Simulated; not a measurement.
System: C3H5F, charge 0, singlet. C3H5F (SMILES FC1CC1).
B3LYP-D3(BJ)/def2-TZVP minimum from the program:
```
C
F 1 1.3779
H 1 1.0821 2 111.04
C 1 1.4864 3 120.79 2 143.49
H 4 1.0813 1 116.51 3 -142.46
H 4 1.0816 5 115.13 1 -145.52
C 1 1.4864 3 120.79 2 -143.49
H 7 1.0813 1 116.51 3 142.46
H 7 1.0816 8 115.13 1 145.52
```

Total energies in cc-pVDZ, 24 correlated electrons, 4 frozen orbitals. Radicals and triplets start from unrestricted determinants; spin-orbit coupling is neglected. Correlated methods leave the cores frozen. No relativity.

| method | program | energy (Eh) | minus CCSDT(Q) (mEh) |
|---|---|---|---|
| HF | unnamed code | -215.91943 | 653.92 |
| MP2 | unnamed code | -216.51748 | 55.87 |
| CCSD | unnamed code | -216.55426 | 19.08 |
| CCSD(T) | unnamed code | -216.57138 | 1.97 |
| CCSDT(Q) | unnamed code | -216.57335 | 0.00 |

Rough core times of the program's runs on a shared machine: CCSD(T) under 20 s, CCSDT(Q) 10 min.
